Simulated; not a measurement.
The numbers below are computed, except where a source is named.
Valence configurations of Th+ (all share [Rn]). Code: a radial shooting solver on a logarithmic mesh with Libxc functionals. Model: scalar-relativistic Kohn-Sham, BLYP, spin-polarised, spherical densities, finite nucleus; open shells are filled with parallel spins first (spin-orbit coupling, left out, can overturn this in heavy ions); Fermi nuclear charge, rms radius 5.7848 fm. Energies are relative to 6d1 7s2; eigenvalues in eV for spin up.

valence,E (eV),moment (Bohr magnetons),e(5f),e(6d),e(7p),e(7s)
5f1 7s2,-0.656,1,-8.213,-,-,-9.464
6d1 7s2,0.000,1,-,-9.533,-,-10.089
6d2 7s1,0.022,3,-,-8.920,-,-9.784
5f1 6d1 7s1,0.029,3,-7.108,-7.935,-,-9.233
6d3,0.967,3,-,-8.135,-,-
5f1 7s1 7p1,2.861,3,-9.421,-,-6.407,-10.499
5f2 6d1,3.136,3,-4.189,-6.493,-,-
6d1 7s1 7p1,3.628,3,-,-10.613,-6.676,-11.093
7s2 7p1,4.011,1,-,-,-6.876,-11.384
6d1 7p2,8.078,3,-,-11.434,-7.224,-

NIST lists [Rn] 6d1 7s2 as the ground configuration; this level of theory puts 5f1 7s2 lower, by 0.656 eV. The energies are those of spherical high-spin densities, not of single terms.

Run times: 10 timed runs behind this needed 0.41 to 0.46 s of wall time each (median 0.43 s), on one thread (processor not recorded).
